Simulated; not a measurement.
Consider the substitution at a C–Ga bond: `S[CH2][GaH2]` + `OCF` → `FCOCS` + `[GaH3]`.

Computed with an electronic-structure code on PBE0-D4/def2-TZVP structures; ΔE is electronic, products minus reactants. CBS: MP2 limit from def2 TZ/QZ plus the TZ coupled-cluster correction, frozen cores. Functionals use def2-TZVPP. HSE06 is defined as in plane-wave codes. For Ga outer-core shells are correlated without core-valence functions, which leaves a few kJ/mol of doubt a bond. Scalar relativity is left out up to krypton. Each species was taken in one conformer, which may not be the lowest. Close contacts that the SMILES don't draw, and that count in the energies: Ga···S 2.62 Å in `S[CH2][GaH2]`.

`S[CH2][GaH2]`:

```xyz
8

S     0.131   -1.311    0.922
C    -0.576   -0.500   -0.573
Ga    0.110    1.197    0.165
H     1.408   -1.347    0.507
H    -1.652   -0.647   -0.503
H    -0.191   -0.962   -1.478
H     1.607    1.546   -0.131
H    -0.837    2.024    1.092
```

`OCF`:

Cartesian coordinates in Å:
```
O 0.058 -0.374 1.014
C 0.188 0.029 -0.289
F -0.145 1.362 -0.432
H -0.875 -0.410 1.243
H -0.464 -0.525 -0.975
H 1.238 -0.083 -0.561
```

`FCOCS`:

Cartesian coordinates in Å:
```
F -0.554 1.191 -1.690
C -1.146 0.805 -0.502
O -0.614 -0.366 -0.040
C 0.712 -0.240 0.435
S 1.227 -1.717 1.303
H -2.205 0.628 -0.697
H -0.994 1.634 0.203
H 0.779 0.576 1.165
H 1.396 -0.030 -0.390
H 1.400 -2.480 0.213
```

`[GaH3]`:

```xyz
4

Ga    0.000   -0.001    0.000
H     1.238    0.005    0.963
H     0.210   -0.160   -1.546
H    -1.448    0.155    0.583
```

```json
{"level": "B97M-V", "ΔE (kJ/mol)": "70.8"}
{"level": "PBE", "ΔE (kJ/mol)": "82.3"}
{"level": "HSE06", "ΔE (kJ/mol)": "81.2"}
{"level": "HF/CBS(def2)", "ΔE (kJ/mol)": "51.3"}
```

**Question.** What does CCSD(T)/CBS give? (Estimate.)

**Answer.** The calculation gave: +88.6 kJ/mol. The listed levels differ from it by -17.8, -6.3, -7.4, -37.3 kJ/mol.

Largest T1 diagnostic among the species: 0.013.

From BLYP to BHLYP (50 % exact exchange), in def2-TZVPP and without D4, ΔE moves by −4.7 kJ/mol. At CCSD(T), def2-SVP lies −24.6 kJ/mol from the extrapolated value and def2-TZVPP −6.7 kJ/mol. Leaving LDA and LC-ωPBE aside and taking each functional with its dispersion term where it has one, the values, not all of them listed here, spread over 17.1 kJ/mol, from CAM-B3LYP-D4 to PBE-QIDH.

CCSD(T)/CBS has its own doubt, a few kJ/mol and more with outer-core shells, so smaller differences from it don't rank the levels.

Wall times of runs on species here (4 to 10 atoms): PBE0-D4/def2-TZVPP single point (4 runs), 0.75 to 3.3 s each; CCSD(T)/def2-SVP single point (4 runs), 0.6 to 3.2 s each; B3LYP-D4/def2-TZVPP single point (4 runs), 1.1 to 4.8 s each; B97M-V/def2-TZVPP single point (4 runs), 2.4 to 11 s each; PBE0-D4/def2-TZVP relaxation (4 runs), 2.3 to 24 s each; PBE0-D4/def2-TZVP vibrational analysis (4 runs), 14 to 97 s each. They ran on 2 to 4 threads of Arm Neoverse V2 or Intel Xeon Platinum 8375C (where recorded). Some hosts were shared, and the program was a development build.
